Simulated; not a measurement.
Cost and result for the atomization energy of C4H11Cl2InSi (`C[Si](C)(C)[CH2][In]([Cl])[Cl]`) (19 atoms, 18 bonds).

Z-matrix (Å, degrees):
```
C
Si 1 1.872
H 1 1.094 2 110.8
H 1 1.093 2 111.2 3 -120.0
H 1 1.093 2 111.1 3 119.8
C 2 1.877 1 109.8 3 61.9
C 2 1.869 1 110.8 3 -59.6
C 2 1.884 1 109.3 3 -179.3
H 6 1.094 2 111.7 1 65.6
H 6 1.096 2 111.9 1 -173.1
H 6 1.093 2 110.9 1 -54.3
H 7 1.093 2 110.8 1 61.9
H 7 1.093 2 111.1 1 -57.8
H 7 1.094 2 111.5 1 -178.1
In 8 2.123 2 110.6 1 -164.1
H 8 1.093 2 111.3 1 76.6
H 8 1.093 2 112.5 1 -45.5
Cl 15 2.325 8 125.4 2 116.5
Cl 15 2.330 8 123.5 2 -59.7
```

Charge 0, multiplicity 1. Correlated methods include outer-core shells of In, which these sets cover unevenly. In takes the def2 core potential. All single points use the PBE0-D4/def2-TZVP geometry. It is one conformer, not always the lowest. Program: an electronic-structure code. All runs use 4 threads of an AMD EPYC 7R13 on a shared host and a share of an NVIDIA H100 80 GB. Times are those of one run each, without the atoms' runs, and a repeat can differ threefold. Electronic energies, without spin–orbit coupling; frozen cores. CCSD(T)/CBS adds CCSD(T) − MP2 in def2-TZVPP to the MP2 limit, and its time is that of the two runs behind it. T1 = 0.011. With those shells the extrapolation isn't a true limit. HSE06 is the plane-wave form, built on full-range PBE exchange.

CCSD(T)/CBS is a level of theory with its own doubt, some kJ/mol a heavy atom from the limit and from the frozen cores, so smaller differences don't rank the functionals.

```
                           level  functions  wall time  atomization (kcal/mol)  difference from CCSD(T)/CBS  per bond
            revPBE-D4/def2-TZVPP        454      3.8 s                  1634.7                        -21.7      -1.2
              PBE0-D4/def2-TZVPP        454      4.2 s                  1657.9                          1.5       0.1
               B97M-V/def2-TZVPP        454      5.5 s                  1661.2                          4.8       0.3
 PBE-D4/def2-TZVPP (with forces)        454        6 s                  1669.8                         13.4       0.7
              BLYP-D4/def2-TZVPP        454        6 s                  1629.3                        -27.1      -1.5
             HSE06-D4/def2-TZVPP        454      6.5 s                  1658.8                          2.4       0.1
                CCSD(T)/def2-SVP        191      6.5 s                  1567.3                        -89.1      -5.0
             BHLYP-D4/def2-TZVPP        454        8 s                  1617.8                        -38.6      -2.1
         CAM-B3LYP-D4/def2-TZVPP        454        8 s                  1651.8                         -4.6      -0.3
                  MP2/def2-QZVPP        850      9.5 s                  1658.6                          2.2       0.1
ωB97M-V/def2-TZVPP (with forces)        454      9.5 s                  1658.4                          2.0       0.1
              CCSD(T)/def2-TZVPP        454       34 s                  1616.5                        -39.9      -2.2
               CCSD(T)/CBS(def2)          –       43 s                  1656.4                          0.0       0.0
```

Leaving LDA and LC-ωPBE aside and taking each functional with its dispersion term where it has one, the values spread over 52.0 kcal/mol, from BHLYP-D4 to PBE-D4. LDA lies +201.2 kcal/mol from PBE without D4, its usual overbinding. In def2-TZVPP, CCSD(T) changes the Hartree–Fock value by +362.2 kcal/mol (the triples alone add +21.9 kcal/mol) and MP2 changes it by +380.8 kcal/mol; breaking electron pairs costs correlation energy, which Hartree–Fock lacks. From PBE to PBE0 (25 % exact exchange), in def2-TZVPP and without D4, the atomization energy moves by −10.2 kcal/mol: exact exchange takes away binding that semilocal exchange gives to molecules.

Spin–orbit coupling would lower the free In atoms strongly, and the atomization energy with them, by more than many differences here.
